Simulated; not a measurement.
Reaction (redistribution): `[F][Ga]([F])[O][SiH3]` + `CC(=O)[SeH]` → `O=C([SiH3])[SeH]` + `C[O][Ga]([F])[F]`

Calculated with an electronic-structure code (gas phase, PBE0-D4/def2-TZVP geometries, no zero-point term in ΔE). CBS: MP2 limit from def2 TZ/QZ plus the TZ coupled-cluster correction, frozen cores. Functionals use def2-TZVPP. B3LYP here is the variant with VWN-RPA as its local correlation; programs differ in this. For Ga, Se outer-core shells are correlated without core-valence functions, which leaves a few kJ/mol of doubt a bond. Scalar relativity is left out up to krypton. Each species was taken in one conformer, which may not be the lowest.

```tsv
level	ΔE (kJ/mol)	difference from CCSD(T)/CBS
PBE0-D4	188.9	-8.8
B2PLYP	196.2	-1.5
PBE	173.3	-24.4
B3LYP	189.4	-8.3
HF/def2-TZVPP	221.4	23.7
SCS-MP2/def2-TZVPP	205.0	7.3
CCSD/def2-TZVPP	203.1	5.4
CCSD(T)/def2-TZVPP	198.0	0.3
MP2/def2-QZVPP	207.4	9.7
HF/CBS(def2)	222.9	25.2
CCSD(T)/CBS	197.7	0
```

Largest T1 diagnostic among the species: 0.015.

From PBE to PBE0 (25 % exact exchange), in def2-TZVPP and without D4, ΔE moves by +16.0 kJ/mol. In def2-TZVPP, CCSD(T) changes the Hartree–Fock value by −23.4 kJ/mol (the triples alone add −5.1 kJ/mol) and MP2 changes it by −14.4 kJ/mol.

CCSD(T)/CBS has its own doubt, a few kJ/mol and more with outer-core shells, so smaller differences from it don't rank the levels.

Wall-clock times of runs on species here (8 atoms): PBE0-D4/def2-TZVPP single point (4 runs), 2.5 to 7 s each; MP2/def2-QZVPP single point (4 runs), 16 to 46 s each; CCSD(T)/def2-TZVPP single point (4 runs), 86 s to 3.3 min each; PBE0-D4/def2-TZVP vibrational analysis (3 runs), 96 s to 5.2 min each. They ran on 2 to 4 threads of Arm Neoverse V1 or Arm Neoverse V2 (where recorded). Some hosts were shared with other jobs. The program was a development build.
